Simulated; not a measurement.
Reactions of CH₇GeNSi, SMILES `N=[C]([SiH3])[GeH3]`.

Isolated molecules relaxed with PBE0-D4/def2-TZVP; ΔE leaves out vibrations. CCSD(T)/CBS is the MP2 limit (def2-TZVPP, def2-QZVPP) plus CCSD(T) − MP2 in def2-TZVPP, frozen cores. This one scheme is used for every species, atoms too. Functionals use def2-TZVPP. B3LYP here is the variant with VWN-RPA as its local correlation; programs differ in this. No spin–orbit coupling; open shells (•) take unrestricted orbitals. Spin–orbit coupling would lower the free atoms: a little for C, Si; clearly for Ge. For Br, Ge outer-core shells are correlated without core-valence functions, so the limit isn't a true one: a few kJ/mol of doubt a bond, and 10 to 20 or more in all where bonds break to atoms. Scalar relativity is left out up to krypton. One conformer a species, not always the lowest.

```csv
reaction,B3LYP-D4 (kcal/mol),HF/CBS(def2) (kcal/mol)
`N=[C]([SiH3])[GeH3]` + `CO[SiH](O)F` → `CO[SiH](F)[O][GeH3]` + `N=C[SiH3]`,-13.6,-20.6
`N=[C]([SiH3])[GeH3]` + `BS` → `BSC(=N)[SiH3]` + GeH₄,-1.7,0.9
`N=[C]([SiH3])[GeH3]` → `[CH2]1[SiH2][NH][GeH2]1`,-45.7,-48.2
`N=[C]([SiH3])[GeH3]` + `CC=S` → `S=C[CH2][GeH3]` + `N=C[SiH3]`,-1.8,-3.1
`N=[C]([SiH3])[GeH3]` → C• + Ge• + 7 H• + N• + Si•,826.5,584.0
`N=[C]([SiH3])[GeH3]` → `[GeH2]` + `N=C[SiH3]`,33.1,26.8
`N=[C]([SiH3])[GeH3]` + `CN[SiH](F)Br` → `F[SiH](Br)N[SiH3]` + `C[C](=N)[GeH3]`,-29.0,-32.3
`N=[C]([SiH3])[GeH3]` + `OC([SiH3])O[SiH3]` → `O[CH]([SiH3])[GeH3]` + `N=C([SiH3])O[SiH3]`,-11.7,-10.9
```

Problem. Give the CCSD(T)/CBS values in the same order. (An estimate is asked.)

Solution. The calculation gave: -12.9, -0.4, -50.9, -2.2, 827.0, 37.1, -30.3, -12.0 kcal/mol.

Largest T1 diagnostic: 0.016, for `CC=S`.

Wall-clock times of runs on species here (3 to 13 atoms): PBE0-D4/def2-TZVPP single point (17 runs), 0.55 to 6.5 s each on 2 to 4 threads, plus one NVIDIA H100 GPU for one of the runs; CCSD(T)/def2-TZVPP single point (17 runs), 1.2 s to 6.5 min each on 2 to 4 threads, plus one NVIDIA H100 GPU for one of the runs. They ran on various AMD EPYC, Arm Neoverse and Intel Xeon processors (where recorded). Some hosts and some GPUs were shared, so the times are rough. The program was a development build.
